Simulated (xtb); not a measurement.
Diatomic AlN, closed-shell singlet (not the ground state, which is a triplet), at a GFN2-xTB geometry of the parent state (such geometries of metal compounds can be far from the true shape).

Here is a job for xtb.
```
$ xtb mol.xyz --gfn 1 --chrg 0 --uhf 0 --json

# file mol.xyz
2

Al    -0.00000000    -0.00000000    -0.59733836
N      0.00000000     0.00000000     1.10934267
```

Predict the HOMO-LUMO gap from GFN1-xTB run with xtb.

0.91 eV

What is the computed dipole moment (GFN1-xTB)?

6.26 D

What partial charges in atom order does GFN1-xTB give?

Al1 0.40, N2 -0.40

Estimate the total energy that GFN1-xTB returns for this input.

-4.3582 Eh
